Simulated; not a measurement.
Reactions of CH8BFSi2, SMILES `C[SiH](F)B[SiH3]`.

Computed with an electronic-structure code on PBE0-D4/def2-TZVP structures; ΔE is electronic, products minus reactants. CBS: MP2 limit from def2 TZ/QZ plus the TZ coupled-cluster correction, frozen cores. This one scheme is used for every species. Functionals use def2-TZVPP. For Ge, Se outer-core shells are correlated without core-valence functions, which leaves a few kJ/mol of doubt a bond. Scalar relativity is left out up to krypton. Each species was taken in one conformer, which may not be the lowest.

```tsv
reaction	ωB97X-V (eV)
`C[SiH](F)B[SiH3]` → `F[SiH2]BC[SiH3]`	-0.26
`C[SiH](F)B[SiH3]` + `O[SiH](F)[O][GeH3]` → `CO[SiH](F)[O][GeH3]` + `F[SiH2]B[SiH3]`	1.01
`C[SiH](F)B[SiH3]` → `BC([SiH3])[SiH2]F`	-0.68
`C[SiH](F)B[SiH3]` + `BO` → `OBB[SiH3]` + `C[SiH2]F`	-0.06
`C[SiH](F)B[SiH3]` + H₂ → `F[SiH2]B[SiH3]` + CH₄	-0.23
`C[SiH](F)B[SiH3]` + `CN[SiH3]` → `CN([SiH3])B[SiH3]` + `C[SiH2]F`	-1.65
`C[SiH](F)B[SiH3]` + `C[SeH]` → `C[Se]B[SiH3]` + `C[SiH2]F`	-1.26
`C[SiH](F)B[SiH3]` → `FB[SiH3]` + `C[SiH]`	2.36
`C[SiH](F)B[SiH3]` + H₂S → `C[SiH](F)BS` + SiH₄	-1.21
`C[SiH](F)B[SiH3]` → `CB[SiH3]` + `F[SiH]`	2.03
```

**Question.** Give the CCSD(T)/CBS values in the same order. (An estimate is asked.)

**Answer.** The calculation gave: -0.27, 1.09, -0.73, -0.04, -0.20, -1.71, -1.38, 2.30, -1.23, 1.96 eV.

Largest T1 diagnostic: 0.015, for `F[SiH]`.

Wall times of runs on species here: PBE0-D4/def2-TZVP vibrational analysis (20 runs), 0.15 s to 3.3 min each. They ran on 2 to 4 threads of various AMD EPYC, Arm Neoverse and Intel Xeon processors (where recorded), plus one NVIDIA H100 GPU for one of the runs. Some shared hosts and GPUs; development build.
